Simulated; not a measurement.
Results of a calculation; reference values are marked as such.
Species: Cu4+. Configuration: [Ar] 3d7.

Level of theory: Dirac Kohn-Sham, HCTH/407, spin-unpolarised, spherical densities, point nucleus; open shells fill j = l - 1/2 first (a radial shooting solver on a logarithmic mesh with Libxc functionals).

Energy parts (eV):
total: -44931.802
kinetic: 45709.750
electron-nucleus: -106564.338
Hartree: 17734.421
exchange-correlation: -1811.636

Orbitals (lengths in bohr, moments of r in powers of bohr; <r^-3> diverges for s and p1/2; r(max) is where P^2 peaks):
| orbital | occ. | eigenvalue (eV) | r(max) | <r^-3> |
|---|---|---|---|---|
| 1s1/2 | 2 | -8915.775 | 0.03414 | - |
| 2s1/2 | 2 | -1136.563 | 0.1967 | - |
| 2p1/2 | 2 | -1005.704 | 0.1563 | - |
| 2p3/2 | 4 | -985.2035 | 0.1590 | 685.5 |
| 3s1/2 | 2 | -184.8165 | 0.6097 | - |
| 3p1/2 | 2 | -143.5655 | 0.6080 | - |
| 3p3/2 | 4 | -140.8304 | 0.6156 | 92.18 |
| 3d3/2 | 4 | -72.0570 | 0.5743 | 10.14 |
| 3d5/2 | 3 | -71.6920 | 0.5767 | 9.927 |
| 4s1/2 | 0 | -48.0866 | 1.736 | - |
| 4p1/2 | 0 | -38.5934 | 1.929 | - |
| 4p3/2 | 0 | -38.2534 | 1.947 | 11.55 |

The highest occupied level is 3d5/2 at -71.692 eV. Summed over all electrons, <r^2> = 10.81 bohr^2, which gives a Langevin (diamagnetic) susceptibility term of -8.56 x 10^-6 cm^3/mol. For comparison, the ionisation energy in NIST's Atomic Spectra Database is 80 eV (semi-empirical). In exact Kohn-Sham theory the highest level is minus the ionisation energy, but local and semilocal functionals leave it too shallow, through self-interaction and a potential that decays too fast; potentials with the right tail come closer.

Beside tabulated values, note that spin-unpolarised runs miss the spin-polarisation part of the exchange energy of open shells.

Time and hardware: the calculation behind this took 0.11 s on one thread (processor not recorded).
